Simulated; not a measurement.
# Abstraction of Cl: CH2ClF + Si(CH3)(SiH3)Cl → CH2F + Si(CH3)(SiH3)Cl2

Species: CH2ClF `FCCl`, singlet; Si(CH3)(SiH3)Cl, doublet; CH2F `[CH2]F`, doublet; Si(CH3)(SiH3)Cl2, singlet. A radical takes Cl: the energy is the difference in strength between the C–Cl bond broken and the Si–Cl bond made.

Shapes, held fixed at every level: PBE0-D4/def2-TZVP. Programs: an electronic-structure code. The zero-point and thermal change to 298 K, harmonic and unscaled (PBE0-D4/def2-TZVP), is -7.7 kJ/mol.

```
               level                   kind  ΔH(298 K) (kJ/mol)  less CCSD(T)/CBS estimate
      MP2/def2-TZVPP    perturbation theory              -108.5                        0.0
         HF/def2-SVP           Hartree–Fock              -130.7                      -22.2
       HF/def2-TZVPP           Hartree–Fock              -129.4                      -20.9
 BHLYP-D4/def2-TZVPP          global hybrid              -118.8                      -10.3
    CCSD(T)/def2-SVP  coupled cluster or CI              -103.5                       +5.0
  CCSD(T)/def2-TZVPP  coupled cluster or CI              -105.6                       +2.9
CCSD(T)/CBS estimate  coupled cluster or CI              -108.5                        0.0
```

The highest level, CCSD(T)/CBS estimate, gives ΔH(298 K) = -108.5 kJ/mol; the levels span -130.7 to -103.5. The column of differences is taken from that level and isn't an error. No measured value is set beside it here. Open shells run unrestricted. The CBS estimate extrapolates MP2 from def2-TZVPP and def2-QZVPP and adds CCSD(T) − MP2 in the triple-zeta set, cores frozen.

Time and hardware: 16 of the runs behind this (inputs of 4 to 11 atoms) needed 0.35 s to 19 min of wall time each (median 6.3 s), on 2 to 4 threads of Arm Neoverse V2 (where recorded). Of these: BHLYP-D4/def2-TZVPP single point (4 runs), 0.6 to 7 s each; CCSD(T)/def2-TZVPP single point (4 runs), 2.4 s to 19 min each. The times give a sense of scale, and aren't a controlled comparison. Some hosts were shared, and the program was a development build.
